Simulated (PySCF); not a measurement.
# [C6H3ClO2]-: g tensor and hyperfine couplings

C6H3ClO2 (charge -1 and doublet state).
Structure used (GFN2-xTB), in Å, numbered top down from 1:
```xyz
12
C6H3ClO2 angstrom
C      1.6823    1.9577   -0.1046
C      1.2595    0.8347   -0.1409
C      0.5935   -0.4506   -0.2463
C     -0.7130   -0.3644   -0.9824
C     -1.7347   -0.7562   -0.1479
Cl    -3.3079    0.3215    0.0042
O     -1.2309   -0.9970    1.1367
C      0.0967   -0.9284    1.1290
O      0.7925   -1.2872    2.0617
H      2.0738    2.9307   -0.0602
H      1.2983   -1.1892   -0.6666
H     -0.8088   -0.0720   -2.0087
```

The species is `C#C[C@@H]1C=C(Cl)O[C]1[O-]` [radical] (charge -1).

Level of theory: UKS B3LYP, pcH-1 on C Cl H O, non-relativistic, mean-field spin-orbit, GIAO in PySCF. Whether the extra electron is bound in the gas phase wasn't checked; a finite basis holds it in any case. The geometry wasn't refined by DFT: couplings that depend on bond lengths, twists or pyramidal angles can differ widely from those at the functional's own minimum, by a factor of two or more for some ions and for spin on atoms past the first row. No stability test was run, so a lower SCF solution isn't excluded.

| Item | Value |
| --- | --- |
| g1, g2, g3 | 2.00201, 2.00360, 2.00442 |
| g_iso | 2.00335 |
| Form of g | rhombic: the two nearest values differ by 34 % of g3 − g1 |
| ⟨S²⟩ | 0.7555 (exact 0.7500) |
| α and β electrons | 37, 36 |
| HOMO–LUMO gap, α and β orbitals | 2.85, 4.48 eV |
| Total energy | -841.01640 Eh |

Hyperfine couplings atom by atom, in 10⁻⁴ cm⁻¹; T1 to T3 are the principal values of the dipolar part; ρ(0) is the spin density at the nucleus (1 × 10⁻⁴ cm⁻¹ = 2.998 MHz):

| atom | isotope | a_iso | of which spin–orbit | T1 | T2 | T3 | Mulliken spin population | ρ(0) (bohr⁻³) |
| --- | --- | --- | --- | --- | --- | --- | --- | --- |
| C1 | 13C | 2.4 | 0.0 | -1.4 | -1.0 | 2.4 | 0.04 | 0.0063 |
| C2 | 13C | 21.1 | 0.0 | -1.3 | -0.6 | 1.9 | 0.01 | 0.0562 |
| C3 | 13C | -2.6 | 0.0 | -0.6 | -0.3 | 1.0 | -0.01 | -0.0069 |
| C4 | 13C | 15.6 | 0.0 | -8.6 | -7.5 | 16.1 | 0.27 | 0.0417 |
| C5 | 13C | 185.8 | 0.0 | -15.3 | -11.2 | 26.5 | 0.45 | 0.4954 |
| Cl6 | 35Cl | 47.0 | 0.2 | -12.3 | -11.6 | 23.8 | 0.17 | 0.3206 |
| O7 | 17O | -14.8 | 0.0 | -1.2 | 0.0 | 1.2 | -0.01 | 0.0733 |
| C8 | 13C | 10.5 | 0.0 | -1.4 | -0.9 | 2.4 | 0.04 | 0.0279 |
| O9 | 17O | -0.8 | 0.0 | -2.6 | 1.1 | 1.5 | 0.02 | 0.0038 |
| H10 | 1H | -1.0 | 0.0 | -0.8 | 0.0 | 0.8 | 0.00 | -0.0007 |
| H11 | 1H | 16.0 | 0.0 | -1.0 | -0.6 | 1.6 | 0.03 | 0.0107 |
| H12 | 1H | -4.9 | 0.0 | -3.7 | -1.1 | 4.8 | -0.01 | -0.0033 |

The Mulliken spin populations are largest on C5 (+0.45), C4 (+0.27) and Cl6 (+0.17). Three atoms exceed +0.15.

C8, the radical centre as drawn in `C#C[C@@H]1C=C(Cl)O[C]1[O-]`, holds a spin population of +0.04 out of 1.

Axes: g2 points within 9° of the C3–C4 bond.

Under fast tumbling the dipolar parts average out, and these isotropic splittings remain: 1 × 35Cl (Cl6, I = 3/2, 4 lines) with 5.03 mT, 1 × 1H (H11, I = 1/2, 2 lines) with 1.71 mT, 1 × 1H (H12, I = 1/2, 2 lines) with 0.52 mT and 1 × 1H (H10, I = 1/2, 2 lines) with 0.11 mT.

Main isotope only: 35Cl (natural samples also hold 24 % 37Cl, magnetic too, which adds its own pattern).

The 13C coupling of C5 (557.0 MHz) shows only in satellite lines or after enrichment, since that isotope makes up about 1.07 % of natural carbon.

The 17O coupling of O7 (-44.4 MHz) shows only in satellite lines or after enrichment, since that isotope makes up about 0.038 % of natural oxygen.

β density exceeds α density at some nuclei, such as C3 (-0.0069) and H12 (-0.0033), spin density in bohr⁻³. In a single determinant that takes different orbitals for the two spins, that is spin polarisation.

The PySCF run behind this (12 atoms in its input) needed 94 s of wall time on one thread of Arm Neoverse V1, with a peak memory of 0.97 GiB. The host was shared with other jobs, which can slow a run.
